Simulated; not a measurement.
Question: Ionisation of neutral nobelium, [Rn] 5f14 7s2, to [Rn] 5f14 7s1 as the strength of local exchange is varied. All-electron calculation, scalar-relativistic Kohn-Sham, Slater X-alpha exchange (alpha = 2/3 is LDA exchange), no correlation, spin-polarised, spherical densities, point nucleus. Program: a radial shooting solver on a logarithmic mesh with Libxc functionals.

| alpha | E(No) (hartree) | exchange (hartree) | IE (eV) | -e of the level emptied (eV) | <r> of it (bohr) |
|---|---|---|---|---|---|
| 0.667 | -36564.0565 | -543.9682 | 5.886 | 3.470 (7s) | 3.811 |
| 0.769 | -36648.2045 | -628.7077 | 6.383 | 3.982 (7s) | 3.700 |
| 0.783 | -36659.7705 | -640.3704 | 6.453 | 4.054 (7s) | 3.686 |
| 0.795 | -36669.6873 | -650.3731 | 6.513 | 4.117 (7s) | 3.673 |
| 0.992 | -36832.8997 | -815.3900 | 7.547 | 5.206 (7s) | 3.483 |
| x | -36568.1765 | -548.1125 | 5.910 | 3.494 (7s) | 3.805 |

Which alpha was used in the last row?

Answer: alpha = 0.672. NIST Atomic Spectra Database: 6.626 eV (measured). The Delta-SCF value meets it near alpha = 0.82.

Beside tabulated values, note that scalar-relativistic runs lack spin-orbit coupling.

Timing: 12 timed runs behind this took 0.36 to 0.41 s of wall time each (median 0.39 s), on one thread (processor not recorded).
